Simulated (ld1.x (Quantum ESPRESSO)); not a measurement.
nickel (Ni) TM: all-electron and pseudo phase curves

nickel (Ni), norm-conserving Troullier–Martins (Kleinman–Bylander form), made with ld1.x (Quantum ESPRESSO) 7.5 (PBEsol, scalar-relativistic). Core [Ar], reference 3d8 4s2 4p0. Waves: 4s (bound): rc 1.80 bohr; 4p (bound, empty): rc 2.35 bohr; 3d (bound): rc 1.60 bohr. Local part: all-electron potential smoothed inside 1.80 bohr (lloc = -2). Core correction: none.

The phase is arctan(r·u′/u) with u = r·R(r), unwrapped; energies in Ry, scanned from -3 to 5 Ry. A pole is an energy at which the radial function vanishes at the test radius. The pseudo phase is shifted by a multiple of π to meet the all-electron one at the reference energy, and phase errors are pseudo minus all-electron; the curves can meet again beyond the range given. Levels narrower than the energy grid can be missing from the lists of poles.

| channel | radius (bohr) | reference energy (Ry) | poles, all-electron | poles, pseudo | unbroken range about the reference energy with phases within 0.05 rad | phase error 1 Ry above the reference energy (rad) |
| --- | --- | --- | --- | --- | --- | --- |
| s | 2.55 | -0.42 | 1.32 | 1.20, 4.02 | below 1.9 | -0.009 |
| p | 2.55 | -0.09 | 2.38 | 2.13 | below 2.6 | -0.015 |
| d | 2.55 | -0.65 | -0.56, 4.25 | -0.56, 4.88 | below 0.9 | +0.014 |

Phases in the p channel:

| E (Ry) | all-electron | pseudo |
| --- | --- | --- |
| -3.00 | 1.327 | 1.325 |
| -2.52 | 1.301 | 1.299 |
| -2.04 | 1.265 | 1.263 |
| -1.56 | 1.212 | 1.210 |
| -1.08 | 1.125 | 1.123 |
| -0.60 | 0.955 | 0.954 |
| -0.12 | 0.518 | 0.518 |
| 0.36 | -0.500 | -0.508 |
| 0.84 | -1.140 | -1.155 |
| 1.32 | -1.374 | -1.393 |
| 1.80 | -1.487 | -1.512 |
| 2.28 | -1.558 | -1.594 |
| 2.76 | -1.612 | -1.668 |
| 3.24 | -1.660 | -1.760 |
| 3.72 | -1.709 | -1.928 |
| 4.20 | -1.768 | -2.549 |
| 4.68 | -1.853 | -4.077 |

Cost: the run behind this took 2.1 s on one thread (processor not recorded).
